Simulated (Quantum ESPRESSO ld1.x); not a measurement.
Values are calculated unless marked as measured or tabulated.
Question: The aim is the protactinium ion Pa2+ in [Rn] 5f2 6d1. This ld1.x (Quantum ESPRESSO 7.5) run was made with `OMP_NUM_THREADS=1 ld1.x < ld1.in > ld1.out`. Can the result be used? Name any fault.

```
 &input
    zed=91.0,
    iswitch=7,
    rel=1,
    lsd=1,
    dft='PW',
    config='[Rn] 5f2 6d1',
    prefix='ld1',
    max_out_wfc=37,
    file_charge='ld1.rho',
 /
```

Output (excerpt):

```
     Program LD1 v.7.5 starts

 %%%%%%%%%%%%%%%%%%%%%%%%%%%%%%%%%%%%%%%%%%%%%%%%%%%%%%%%%%%%%%%%%%%%%%%%%%%%%%
     Error in routine ld1_readin (1):
     wrong iswitch
 %%%%%%%%%%%%%%%%%%%%%%%%%%%%%%%%%%%%%%%%%%%%%%%%%%%%%%%%%%%%%%%%%%%%%%%%%%%%%%

     stopping ...
```

Answer: No (refused). The line at issue: iswitch=7. The program stops in ld1_readin with "wrong iswitch": iswitch takes 1 to 4. The sound input gives -27191.595 hartree.
